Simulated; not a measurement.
Group IV nanocrystal family: binding per atom (eV) at several levels, gas phase, relaxed structures. Core potentials for Sn in the def2 sets, no spin–orbit coupling. Binding counts from free atoms in the multiplicity of their measured ground term, without zero-point energy. The structures are stationary points that may keep the symmetry of their start.

```csv
species,state,geometry,PBE-D4/def2-SVP,PBE-D4/def2-TZVP,PBE0-D4/def2-SVP,PBE0-D4/def2-TZVP
Sn26H30,singlet,PBE-D4/def2-SVP,2.52,2.53,2.51,2.53
Sn13H20,singlet,PBE-D4/def2-SVP,2.41,2.42,2.41,2.42
"Sn26H31Br, 1 of the caps Br",singlet,r2SCAN-D4/def2-SVP,2.51,2.52,2.51,2.52
C48H46,singlet,PBE-D4/def2-SVP,5.36,5.26,5.29,5.19
C22H28,singlet,PBE-D4/def2-SVP,4.98,4.90,4.93,4.84
```

Problem. Estimate the rows for Ge9H16 (singlet, r2SCAN-D4/def2-SVP geometry); Sn10H16 (singlet, PBE-D4/def2-SVP geometry).

Solution. 
```
species    state            geometry  PBE-D4/def2-SVP  PBE-D4/def2-TZVP  PBE0-D4/def2-SVP  PBE0-D4/def2-TZVP
 Ge9H16  singlet  r2SCAN-D4/def2-SVP             2.78              2.78              2.79               2.79
Sn10H16  singlet     PBE-D4/def2-SVP             2.40              2.41              2.39               2.41
```

Run times: 69 timed runs behind this (inputs of 25 to 94 atoms) needed 3.8 s to 1.7 min of wall time each (median 16 s), on one NVIDIA H100 GPU, with 2 to 11 threads of AMD EPYC 7R13. The hosts and some GPUs were shared, and the program was a development build.
